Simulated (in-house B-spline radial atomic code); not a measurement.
A run on neutral dubnium (an excited or competing configuration) that did not converge. Method: Dirac-Hartree-Fock, average of configuration, Fermi nucleus of rms radius 5.95995 fm; computed with an all-electron radial atomic-structure program (B-spline basis).

Command:
```bash
python run_scf.py task.json out
```
Settings (nuclear radius in fm, mass in u):
```
Z                105
configuration    [Xe] 4f14 5d10 5f14 6s2 6p5 6d2 6g1 7s2 9g1
hamiltonian      dirac
method           hf
spin_polarised   False
nucleus          fermi
rms_radius       5.95995
atomic_mass      268.12567
speed_of_light   137.035999084
```

First and last ten iterations of the last attempt (damped for 15 steps, keeping 80 % of the old Fock matrix, then DIIS):
```
 iter        energy (Eh)    residual
    1      -39690.940442    3.10e+00
    2      -39695.114892    2.95e-01
    3      -39695.632927    2.08e-01
    4      -39695.830607    1.48e-01
    5      -39695.909978    1.10e-01
    6      -39695.943426    8.21e-02
    7      -39695.958232    6.16e-02
    8      -39695.965123    4.64e-02
    9      -39695.968488    3.51e-02
   10      -39695.970205    2.66e-02
  111      -39695.975501    2.28e-03
  112      -39695.974247    2.31e-03
  113      -39695.972603    1.95e-03
  114      -39695.972064    1.73e-03
  115      -39695.973208    3.10e-03
  116      -39695.972753    2.59e-03
  117      -39695.974270    2.10e-03
  118      -39695.973226    8.58e-04
  119      -39695.975119    1.10e-03
  120      -39695.973241    9.84e-04
 not converged after 120 iterations
```

The smallest residual met was 3.0e-05; the threshold is about 1e-06. No energy from this run should be used. Time taken, with all properties: 33 s on 1 thread of x86-64 server CPU, on a shared host.
